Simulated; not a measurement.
Task: Charge is removed step by step from the 5s1/2 level of neutral silver, starting from [Kr] 4d10 5s1. All-electron calculation, Dirac Kohn-Sham, LDA (Slater exchange, Perdew-Wang correlation), spin-unpolarised, spherical densities, finite nucleus; Fermi nuclear charge, rms radius 4.5454 fm. Program: a radial shooting solver on a logarithmic mesh with Libxc functionals. At the starting occupation the eigenvalue is -4.714 eV. Estimate the energy to remove one whole electron from this level, the eigenvalue at the end, and how far E(n) bends from a straight line.

Result: Delta-SCF 8.097 eV; final eigenvalue -11.619 eV; the deviation from the straight line is -0.865 eV at 0.5 electron removed, the largest on the grid computed. Slater's transition state (half an electron removed) gives 8.062 eV. Integrating minus the eigenvalue over the occupation (Janak's theorem) gives 8.097 eV. The mean slope of the eigenvalue, de/dn, is 6.90 eV per electron. Ionisation energy of Ag in the NIST Atomic Spectra Database: 7.576 eV (measured).

Beside tabulated values, note that spin-unpolarised runs miss the spin-polarisation part of the exchange energy of open shells.

Timing: 5 timed runs behind this took 0.11 to 0.12 s of wall time each (median 0.11 s), on one thread (processor not recorded).
